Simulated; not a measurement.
All values below come from CAM-B3LYP-D3(BJ)/def2-SVP // B3LYP-D3(BJ)/def2-SVP run with an electronic-structure code. Gas-phase values, no solvent.  In the def2 sets, heavy atoms carry core potentials.

Reference species: adamantane-like cage (HSn)3(methylSn)O6 (neutral, multiplicity 1).

The dipole moment is 1.39 D. The HOMO–LUMO gap comes out as 8.74 eV. The HOMO comes out as -9.44 eV. The LUMO is -0.71 eV.

Changed species: adamantane-like cage (HSn)3(2,2,2-trifluoroethylSn)O6 (Y = 2,2,2-trifluoroethyl; the reference has Y = methyl).

Task: Give the shifts of the dipole moment, HOMO–LUMO gap, HOMO and LUMO.

Result: the dipole moment goes up by 0.42 D, to 1.81 D; the HOMO–LUMO gap falls only slightly, from 8.735 to 8.712 eV; the HOMO falls by 0.23 eV, to -9.67 eV; the LUMO decreases by 0.25 eV, to -0.96 eV.
